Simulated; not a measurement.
`C[O][InH][O]C` + CH₄ → `C[O][InH][CH3]` + CH₃OH  (formal exchange of groups at the In–O bond)

Isolated molecules relaxed with PBE0-D4/def2-TZVP; ΔE leaves out vibrations. CCSD(T)/CBS adds triple-zeta CCSD(T) − MP2 to the extrapolated MP2 energy (def2 sets, frozen cores). This one scheme is used for every species. DFT in def2-TZVPP. B3LYP here is the variant with VWN-RPA as its local correlation; programs differ in this. Elements past krypton have def2 core potentials. For In outer-core shells are correlated without core-valence functions, which leaves a few kJ/mol of doubt a bond. Each species was taken in one conformer, which may not be the lowest.

| level | ΔE (eV) |
| --- | --- |
| LDA (SPW92) | 0.42 |
| r2SCANh-D4 | 0.50 |
| BHLYP-D4 | 0.51 |
| ωB97M-V | 0.46 |
| BLYP | 0.55 |
| r2SCAN | 0.53 |
| B3LYP | 0.51 |
| BHLYP | 0.50 |

**Question.** What does CCSD(T)/CBS give? (Best estimate.)

**Answer.** The program gave: +0.51 eV. The listed levels differ from it by -0.09, -0.01, 0.00, -0.05, 0.04, 0.02, 0.00, -0.01 eV.

Largest T1 diagnostic among the species: 0.017.

In def2-TZVPP, CCSD(T) changes the Hartree–Fock value by −0.06 eV (the triples alone add +0.01 eV) and MP2 changes it by −0.06 eV. From BLYP to BHLYP (50 % exact exchange), in def2-TZVPP and without D4, ΔE moves by −0.05 eV. Leaving LDA and LC-ωPBE aside and taking each functional with its dispersion term where it has one, the values, not all of them listed here, spread over 0.15 eV, from HSE06-D4 to B97M-V. LDA lies −0.04 eV from PBE without D4.

CCSD(T)/CBS has its own doubt, a few kJ/mol and more with outer-core shells, so smaller differences from it don't rank the levels.

Wall times of runs on species here (5 to 12 atoms): PBE0-D4/def2-TZVPP single point (4 runs), 0.25 to 3.5 s each; r2SCANh-D4/def2-TZVPP single point (4 runs), 0.7 to 5.5 s each; wB97M-V/def2-TZVPP single point (4 runs), 0.9 to 15 s each; CCSD(T)/def2-TZVPP single point (4 runs), 0.55 s to 6.9 min each. They ran on 2 to 4 threads of Arm Neoverse V1 or Arm Neoverse V2 (where recorded). Some hosts were shared, so the times are rough. The program was a development build.
